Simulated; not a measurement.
One change: `[CH3][AlH][CH2][TeH]` becomes `C[CH2][AlH][CH3]`.

PBE0-D4/def2-TZVP geometries, multiplicity 1. Each molecule was computed in one conformer, which needn't be the lowest.

Elements past krypton have def2 core potentials.

| property | `[CH3][AlH][CH2][TeH]` |
| --- | --- |
| size of the dipole moment (B3LYP/def2-TZVPP) / D | 1.34 |
| HOMO–LUMO gap (PBE/def2-TZVPP) / eV | 3.74 |
| LUMO energy (PBE0/def2-TZVPP) / eV | -1.03 |
| HOMO energy (B3LYP/def2-TZVPP) / eV | -6.40 |
| LUMO energy (B3LYP/def2-TZVPP) / eV | -1.26 |
| size of the dipole moment (PBE/def2-TZVPP) / D | 1.44 |

(1) What does the change do to each property? (Estimate.)

## Answers

(1) The program gave:
| property | `C[CH2][AlH][CH3]` | shift |
| --- | --- | --- |
| size of the dipole moment (B3LYP/def2-TZVPP) / D | 0.60 | -0.74 |
| HOMO–LUMO gap (PBE/def2-TZVPP) / eV | 4.45 | 0.71 |
| LUMO energy (PBE0/def2-TZVPP) / eV | -0.83 | 0.20 |
| HOMO energy (B3LYP/def2-TZVPP) / eV | -7.10 | -0.70 |
| LUMO energy (B3LYP/def2-TZVPP) / eV | -1.06 | 0.20 |
| size of the dipole moment (PBE/def2-TZVPP) / D | 0.66 | -0.78 |

With PBE0 the HOMO falls by 0.69 eV and the LUMO rises by 0.20 eV, so the gap widens by about 0.89 eV. PBE moves the HOMO by -0.47 eV and ωB97M-V by -0.86 eV. Dipoles are sizes alone; their direction can turn.

B3LYP here is the variant with VWN-RPA as its local correlation; programs differ in this.

Spin–orbit coupling is left out; it splits and shifts lone-pair levels of the heavy atoms by tenths of an eV.

Positive LUMOs are unbound, so they and the gaps depend on the basis.

Wall times of runs on species here (11 to 13 atoms): PBE0-D4/def2-TZVPP single point (2 runs), 2 to 3.4 s each; B97M-V/def2-TZVPP single point, 5.5 s; wB97M-V/def2-TZVPP single point (2 runs), 7.5 to 14 s each; PBE0-D4/def2-TZVP relaxation (2 runs), 31 to 32 s each; PBE0-D4/def2-TZVP vibrational analysis, 2 min. They ran on 4 threads of Arm Neoverse V1 or Intel Xeon at 2.8 GHz. The hosts were shared, and the program was a development build.
